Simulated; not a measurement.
A nudged elastic band was laid between two geometries of CH$_{5}$FSSi$_{2}$ (10 atoms, charge 0, multiplicity 1).

The calculation used an electronic-structure code, RKS PBE0-D4/def2-SVP.

```json
{"movable images": "7", "climbing image": "yes", "spring": "5.0 eV/Å²", "optimiser": "quadratic models (default)", "start path": "IDPP", "force threshold": "0.05 eV/Å", "iteration limit": "52", "end points": "relaxed"}
```

Initial state:

```xyz
10
Properties=species:S:1:pos:R:3
C 0.300 -1.101 1.352
Si 0.604 0.022 -0.092
F 2.123 -0.242 -0.618
Si -0.882 0.952 -1.495
S 0.082 2.082 0.119
H -0.722 -0.961 1.732
H 1.012 -0.867 2.159
H 0.437 -2.153 1.062
H -2.359 0.815 -1.351
H -0.511 1.402 -2.866
```

Final state:

```xyz
10
Properties=species:S:1:pos:R:3
C 0.315 -0.916 1.480
Si 0.575 0.204 0.025
F 2.178 0.413 -0.164
Si -0.782 0.583 -1.724
S -0.573 2.003 -0.065
H 0.732 -0.451 2.386
H 0.819 -1.882 1.322
H -0.759 -1.091 1.635
H -2.147 -0.001 -1.860
H -0.275 1.087 -3.031
```

(1) Which bonds break or form, and what moves?

(2) Give the energies along the band, and the barrier.

(3) What is the geometry of the highest image?

(4) What are the harmonic wavenumbers there?

The band took 3 iterations and about 4 core-minutes.

## Answers

(1) No bond is made or broken. The dihedral H8–C1–Si2–S5 goes from 170 to 49°. The two ends are copies of one structure, up to a mirror image or an exchange of like atoms.

(2) The forces met the threshold. The highest image is number 4 of 0 to 8, 0.050 eV above the ends, which have the same energy within 2 meV. A vibrational analysis at the climbing image gives one clearly imaginary mode, 139i cm⁻¹: a first-order saddle point.

```tsv
image	path coordinate (Å)	energy (eV)	dihedral H8–C1–Si2–S5 (°)
0	0.00	0.000	170
1	0.43	0.007	155
2	0.85	0.025	140
3	1.28	0.042	125
4	1.70	0.050	109
5	2.12	0.043	94
6	2.55	0.025	79
7	2.97	0.007	64
8	3.40	0.000	49
```

(3) 
```xyz
10
Properties=species:S:1:pos:R:3
C 0.303 -0.951 1.470
Si 0.583 0.170 0.010
F 2.189 0.275 -0.244
Si -0.794 0.657 -1.696
S -0.444 2.044 -0.035
H -0.245 -0.416 2.259
H 1.272 -1.289 1.867
H -0.284 -1.834 1.178
H -2.195 0.155 -1.790
H -0.301 1.139 -3.016
```

(4) 139i, 134, 183, 225, 244, 386, 444, 474, 548, 587, 672, 752, 789, 795, 906, 942, 1257, 1420, 1425, 2236, 2254, 3069, 3181, 3186 cm⁻¹.

Run time: 2.2 min on 2 threads of Arm Neoverse N1 (shared host), peak memory 0.24 GiB.
